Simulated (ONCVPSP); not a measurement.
**PBE ONCV dataset for Te (Z = 52), scalar-relativistic all-electron reference.**

```json
{
  "Element": "tellurium (Te)",
  "Generator": "ONCVPSP 4.0.1",
  "Type": "optimised norm-conserving Vanderbilt (ONCV)",
  "Functional": "PBE",
  "Relativity": "scalar-relativistic",
  "Frozen core": "[Kr] 4d10",
  "Valence charge": "6",
  "Reference configuration": "5s2 5p4",
  "Partial waves": "5s: rc 1.50 bohr, ncon 4, nbas 9, qcut 4.2 1/bohr, 2 projectors, debl 1.9 Ha; 5p: rc 1.90 bohr, ncon 4, nbas 7, qcut 4 1/bohr, 2 projectors, debl 3 Ha; d scattering state at 0.05 Ha: rc 1.90 bohr, ncon 4, nbas 8, qcut 5.1 1/bohr, 3 projectors, debl 1.1 Ha",
  "Local potential": "polynomial inside 1.50 bohr (lpopt 3, dvloc0 3 Ha)",
  "Core correction": "Teter function, fcfact 2.75, rcfact 1.25"
}
```

All-electron outer shells of the reference configuration (PBE, scalar-relativistic, ld1.x):

```csv
shell,level (eV),outermost node (bohr),outermost maximum (bohr)
4p,-114.41,0.38,0.74
4d,-41.65,0.36,0.81
5s,-15.11,0.91,1.80
5p,-5.95,1.00,2.17
```

Q: Does this generation succeed?

A: No. ONCVPSP 4.0.1 stopped with "optimize: ERROR ps0norm > uunorm, code will stop": the continuity conditions at rc already need more norm inside rc than the all-electron wave has, so norm conservation cannot be met. It happened in the s channel.

Time and hardware: the ONCVPSP run behind this lasted 0.37 s of wall time on one thread (processor not recorded).
